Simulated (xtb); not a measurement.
CH$_{5}$N$_{2}$, charge +1, singlet, geometry from GFN2-xTB, atoms displaced at random by about 0.06 Å a coordinate; GFN2-xTB (xtb).

A correct input:

The xtb input:
```
$ xtb mol.xyz --gfn 2 --chrg 1 --uhf 0 --ohess --json

# file mol.xyz
8

N      1.19087729     0.25981827    -0.01156146
C      0.02075647    -0.44562901     0.09836673
N     -1.10619630     0.10471342    -0.19009279
H      1.21897227     1.16171929    -0.26539816
H      2.04131155    -0.30250763     0.27120011
H      0.06112220    -1.41610646     0.64052262
H     -1.29181133     1.08187086    -0.54665151
H     -2.03240370    -0.39108638    -0.05385068
```

It converges to -10.09767 Eh.

Edit:
```diff
-$ xtb mol.xyz --gfn 2 --chrg 1 --uhf 0 --ohess --json
+$ xtb mol.xyz --gfn 2 --chrg 1 --uhf 0 --ohess --solvent --json
```

**Question.** Predict the outcome of the edited job.

**Answer.** An option is misspelt. The program ignores the option; the run is otherwise unchanged.

Edit:
```diff
-$ xtb mol.xyz --gfn 2 --chrg 1 --uhf 0 --ohess --json
+$ xtb mol.xyz --gfn 3 --chrg 1 --uhf 0 --ohess --json
```

**Question.** Predict the outcome of the edited job.

**Answer.** --gfn 3 names no method. The program accepts it and gives the same energy as the correct input, -10.09767 Eh, so here the slip does no harm.

Edit:
```diff
-$ xtb mol.xyz --gfn 2 --chrg 1 --uhf 0 --ohess --json
+$ xtb mol.xyz --gfn 2 --chrg 1 --uhf 0 --ohess --alpb dmos --json
```

**Question.** Predict the outcome of the edited job.

**Answer.** The solvent name is misspelt. The program stops before any SCF cycle: `-1- solv_model_loadInternalParam: solvent: 'dmos' is not parametrized`.
